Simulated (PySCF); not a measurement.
## Calculated properties of W(C(NH2)Me)(CO)5 (`C[C-](=[NH2+])->[W](<-[C-]#[O+])(<-[C-]#[O+])(<-[C-]#[O+])(<-[C-]#[O+])<-[C-]#[O+]`)

Species: W(C(NH2)Me)(CO)5, C7H5NO5W (singlet state).
Cartesian coordinates in Å at the PBE0-D3(BJ)/def2-SVP level; atoms count from 1:
```
atom  x, y, z in Å
W1    -0.100    0.048   -1.005
C2     0.011    0.144    1.203
C3     0.613   -0.941    2.038
N4    -0.440    1.155    1.913
H5     0.052   -1.874    1.876
H6     1.637   -1.143    1.691
H7     0.636   -0.723    3.121
H8    -0.872    1.953    1.459
H9    -0.377    1.183    2.930
C10   -0.182   -0.058   -3.048
O11   -0.228   -0.113   -4.194
C12    1.959    0.150   -1.047
O13    3.105    0.197   -1.038
C14   -2.154   -0.052   -0.869
O15   -3.296   -0.100   -0.770
C16   -0.218    2.093   -1.130
O17   -0.294    3.237   -1.203
C18    0.012   -2.008   -0.935
O19    0.072   -3.153   -0.908
```

From PBE0-D3(BJ)/def2-SVP geometry optimisation, gas phase, def2 core potentials past Kr (PySCF):

```
Point group                  : C1
Rotational constants A, B, C : 0.555, 0.514, 0.488 GHz
```

**CAM-B3LYP/def2-SVPD ground state and vertical TDDFT (core frozen in the response) (PySCF)**

```
Dipole moment                                          : 6.69 D
HOMO energy                                            : -7.16 eV
LUMO energy                                            : -0.66 eV
HOMO–LUMO gap                                          : 6.50 eV
Lowest singlet excitation                              : 3.13 eV (397 nm, f = 0.000)
Strongest line among the 10 lowest singlet transitions : S7 at 3.73 eV (332 nm, f = 0.058)
Lowest triplet excitation (Tamm–Dancoff)               : 2.86 eV
Static isotropic polarisability                        : 169.2 au
```

From KT2/pcSseg-1 (def2-TZVP on W) ground state and GIAO shieldings (PySCF):

```
13C chemical shifts (computed TMS as zero) by class : 254.4 (C2), 200.1 (C10), 192.7 (C12/C14/C16/C18), 44.4 (C3) ppm
1H chemical shifts (computed TMS as zero) by class  : 7.22 (H8/H9), 2.72 (H5/H6/H7) ppm
```

Monoisotopic mass (most abundant isotopes): 366.9677 u.

The 10 singlets span 3.13 to 4.03 eV, and their oscillator strengths add up to 0.10. The largest Löwdin shares of the LUMO are 0.31 on C2, 0.16 on N4, 0.08 on C10 and 0.06 on O11. The principal polarisabilities are 160.8, 171.9 and 174.9 au; their mean is the isotropic value. With B = h/(8π²I), that is 505.379 GHz u Å² over I, the principal moments of inertia are 910.5, 983.4 and 1034.6 u Å² (most abundant isotopes); the inertial defect Ic − Ia − Ib is -859.3 u Å² (zero for a rigid planar frame, negative otherwise). The polarisability is 25.07 Å³ as a volume (1 au = 0.148185 Å³).

Geometry: PBE0-D3(BJ)/def2-SVP; no solvent or vibrations. Atoms past krypton carry effective core potentials; spin–orbit coupling is left out. Atoms bound to W lack the heavy atom's spin–orbit term in their shielding, so their NMR values are less reliable. NMR classes are plain means over equivalent atoms (diastereotopic ones count apart unless rotation or inversion swaps them), as if these changed places fast; in this geometry the members of some classes differ.

Wall-clock times with 19 atoms in the input: KT2/pcSseg-1 W:def2-TZVP NMR shielding, 47 s; TDDFT CAM-B3LYP/def2-SVPD, 1.8 min; PBE0-D3(BJ)/def2-SVP geometry optimisation, 4 min. They ran on 2 threads of Intel Xeon 6975P-C. This isn't a like-for-like benchmark. The hosts were shared with other jobs.
